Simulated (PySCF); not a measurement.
Predicted microwave data (PBE0-D3(BJ)/def2-SVP geometry optimisation, gas phase (PySCF 2.14.0)) for one isomer of C4H10Si:

- Rotational constants: A = 5469, B = 4116, C = 2649 MHz
- Dipole components: |μa| = 0.70 D, |μb| = 0.00 D, |μc| = 0.00 D
- Inertial defect: -24.42 u·Å²
- κ: 0.04

Problem. Which structure is it? (One computed conformer of each.)
A. `[CH2:1]=[C:2]([CH3:3])[SiH2:4][CH3:5]` with C1–C2–Si4–C5 -123°
B. `[CH3:1][CH:2]1[CH2:3][SiH2:4][CH2:5]1` with C1–C2–C3–Si4 149°, C2–C3–Si4–C5 -19°, C3–Si4–C5–C2 19°, C1–C2–C5–Si4 -149°
C. `[CH2:1]1[CH2:2][CH2:3][SiH2:4][CH2:5]1` with C5–C1–C2–C3 -50°, C1–C2–C3–Si4 37°, C2–C3–Si4–C5 -13°, C3–Si4–C5–C1 -13°

Solution. C. It is C1CC[SiH2]C1, an asymmetric top, point group C2. The candidates at the same level (rigid rotor, commonest isotopes):

```
       SMILES  A (MHz)  B (MHz)  C (MHz)  μa (D)  μb (D)  μc (D)  Δ (u·Å²)  point group           rotor
 CC1C[SiH2]C1     8291     2803     2325    0.56    0.00    0.05    -23.91           Cs  asymmetric top
C=C(C)[SiH2]C     5813     2527     2058    0.04    0.75    0.45    -41.38           C1  asymmetric top
 C1CC[SiH2]C1     5469     4116     2649    0.70    0.00    0.00    -24.42           C2  asymmetric top
```

`CC1C[SiH2]C1` has A 52 % too high; `C=C(C)[SiH2]C` has B 39 % too low. In the right answer the symmetry axis of this C2 structure is a, so μb and μc vanish by symmetry. No structure here is proved a minimum.

Timing: 3 timed runs behind this (PBE0-D3(BJ)/def2-SVP geometry optimisation; inputs of 15 atoms) needed 26 to 73 s of wall time each, on one thread of Arm Neoverse V1 or Arm Neoverse V2 (where recorded). Some hosts were shared with other jobs.
